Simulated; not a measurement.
Species: Es36+. Configuration: [Kr] 4d10 4f14 5s2 5p1.

Calculated with a radial shooting solver on a logarithmic mesh with Libxc functionals: scalar-relativistic Kohn-Sham, LB94 model potential, spin-polarised, spherical densities, finite nucleus; open shells are filled with parallel spins first (spin-orbit coupling, left out, can overturn this in heavy ions); Fermi nuclear charge, rms radius 5.85 fm (estimated from 0.836 A^(1/3) + 0.57 fm).

Energy parts (hartree):
| part | energy |
|---|---|
| kinetic | 40512.3870 |
| electron-nucleus | -82500.1540 |
| Hartree | 9309.7829 |
(The LB94 potential has no energy functional, so no total or exchange-correlation energy is given.)

Orbitals (lengths in bohr, moments of r in powers of bohr; r(max) is where P^2 peaks):
| orbital | occ. | eigenvalue (hartree) | r(max) | <r^2> |
|---|---|---|---|---|
| 1s up | 1 | -5167.670 | 0.007057 | 0.0002107 |
| 1s down | 1 | -5167.669 | 0.007057 | 0.0002107 |
| 2s up | 1 | -1030.925 | 0.04291 | 0.003113 |
| 2s down | 1 | -1030.914 | 0.04291 | 0.003113 |
| 2p up | 3 | -841.2404 | 0.03752 | 0.002904 |
| 2p down | 3 | -841.2266 | 0.03752 | 0.002904 |
| 3s up | 1 | -298.2169 | 0.1220 | 0.01992 |
| 3s down | 1 | -298.2056 | 0.1220 | 0.01992 |
| 3p up | 3 | -246.3943 | 0.1266 | 0.02200 |
| 3p down | 3 | -246.3837 | 0.1266 | 0.02200 |
| 3d up | 5 | -206.5090 | 0.1038 | 0.01841 |
| 3d down | 5 | -206.5003 | 0.1038 | 0.01841 |
| 4s up | 1 | -109.2321 | 0.2698 | 0.08947 |
| 4s down | 1 | -109.2227 | 0.2698 | 0.08952 |
| 4p up | 3 | -92.20061 | 0.2915 | 0.1057 |
| 4p down | 3 | -92.19819 | 0.2916 | 0.1058 |
| 4d down | 5 | -76.90258 | 0.2930 | 0.1126 |
| 4d up | 5 | -76.89990 | 0.2929 | 0.1125 |
| 4f down | 7 | -61.50302 | 0.2482 | 0.1030 |
| 4f up | 7 | -61.50118 | 0.2481 | 0.1028 |
| 5s down | 1 | -53.89199 | 0.5285 | 0.3152 |
| 5s up | 1 | -53.86093 | 0.5287 | 0.3158 |
| 5p down | 0 | -47.43454 | 0.5772 | 0.3736 |
| 5p up | 1 | -47.42007 | 0.5777 | 0.3745 |

The highest occupied level is 5p up at -1290.4 eV. The configuration is held as typed, so some empty levels lie below it. The density falls to 0.001 e/bohr^3 at r = 1.22 bohr. The spin density at the nucleus is -23.53 e/bohr^3 (1s -19.27, 2s 20.44, 3s 9.95, 4s 21.74, 5s -56.38).

Time and hardware: the run behind this took 0.33 s on one thread (processor not recorded).
